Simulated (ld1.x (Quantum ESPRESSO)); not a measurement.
Pu (Z = 94), TM semilocal: configuration errors across variants

ld1.x (Quantum ESPRESSO) 7.5 input, shortened:

```
&input
   title='Pu', zed=94., rel=1, dft='PBESOL', iswitch=3,
   config='[Rn] 5f6 6d0 7s2 7p0'
 /
 &inputp
   pseudotype=1, tm=.true., lloc=0,
   nlcc=.true., new_core_ps=.true., rcore=0.85
 /
4
6P  2  1   6.00   0.00  2.70  2.70  0.0
6D  3  2   0.00   0.00  2.75  2.75  0.0
5F  4  3   6.00   0.00  1.55  1.55  0.0
7S  1  0   2.00   0.00  2.75  2.75  0.0
 &test
   configts(1)='5f6 6p6 6d0 7s2 7p0'
 /
```

All-electron excitation energies from the reference (eV): (1) 5f6 6p6 6d0 7s1 7p0 6.355; (2) 5f6 6p6 6d0 7s0 7p0 18.004; (3) 5f5 6p6 6d0 7s0 7p0 39.692; (4) 5f4 6p6 6d0 7s0 7p0 75.380.

A semilocal file is local in each channel, so a ghost entry of none says nothing of the separable form that plane-wave codes build from it.

Tests that are not counted but printed errors over 1 eV. “base”: 5f6 6p6 6d0 7s1 7p1 (solver errors, printed error -12.7 eV); 5f6 6p6 6d0 7s0 7p2 (solver errors, printed error -7.3 eV); 1 more. “all radii but the core radius scaled by about 0.93 (s 2.54, p 2.50, d 2.54, f 1.44 bohr)”: 5f6 6p6 6d0 7s1 7p1 (solver errors, printed error -12.2 eV); 5f6 6p6 6d0 7s0 7p2 (solver errors, printed error -7.3 eV); 1 more. “all radii but the core radius scaled by about 1.07 (s 2.94, p 2.90, d 2.94, f 1.66 bohr)”: 5f6 6p6 6d0 7s1 7p1 (pseudo-atom not self-consistent, printed error -12.3 eV); 5f6 6p6 6d0 7s0 7p2 (solver errors, printed error -7.3 eV); 1 more. “all radii but the core radius scaled by about 1.16 (s 3.20, p 3.14, d 3.20, f 1.80 bohr)”: 5f6 6p6 6d0 7s1 7p1 (solver errors, printed error -12.6 eV); 5f6 6p6 6d0 7s0 7p2 (solver errors, printed error -7.3 eV); 1 more. “all radii but the core radius scaled by about 1.22 (s 3.36, p 3.30, d 3.36, f 1.90 bohr)”: 5f6 6p6 6d0 7s1 7p1 (solver errors, printed error -871 eV); 5f6 6p6 6d0 7s0 7p2 (pseudo-atom not self-consistent, printed error -844 eV); 1 more.

1 further variants failed, have other tests or too few solved ones, and are left out.

Errors AE − PS in meV (a dash: test not solved or not reliable):

```csv
change,(1),(2),(3),(4),bound ghosts
base,-6.8,-38,+111,+299,none
"all radii but the core radius scaled by about 0.93 (s 2.54, p 2.50, d 2.54, f 1.44 bohr)",-2.7,-26,+38,+44,none
"all radii but the core radius scaled by about 1.07 (s 2.94, p 2.90, d 2.94, f 1.66 bohr)",-9.0,-46,+163,+486,none
"all radii but the core radius scaled by about 1.16 (s 3.20, p 3.14, d 3.20, f 1.80 bohr)",-9.8,-48,+196,+618,none
"all radii but the core radius scaled by about 1.22 (s 3.36, p 3.30, d 3.36, f 1.90 bohr)",-9.9,-48,+203,+655,none
"all radii but the core radius scaled by about 1.32 (s 3.64, p 3.56, d 3.64, f 2.04 bohr)",-9.7,-48,+194,+668,none
"all radii but the core radius scaled by about 1.38 (s 3.80, p 3.74, d 3.80, f 2.14 bohr)",-9.1,-49,+173,+654,none
```

Q: Give the same row for: all radii but the core radius scaled by about 0.84 (s 2.30, p 2.26, d 2.30, f 1.30 bohr).

A: –, –, –, –; bound ghosts: none. Not counted: all (the test run did not reproduce the reference configuration, from which every error is measured).

Time and hardware: 8 timed runs behind this took 3.1 to 4.1 s of wall time each (median 3.5 s), on one thread (processor not recorded).
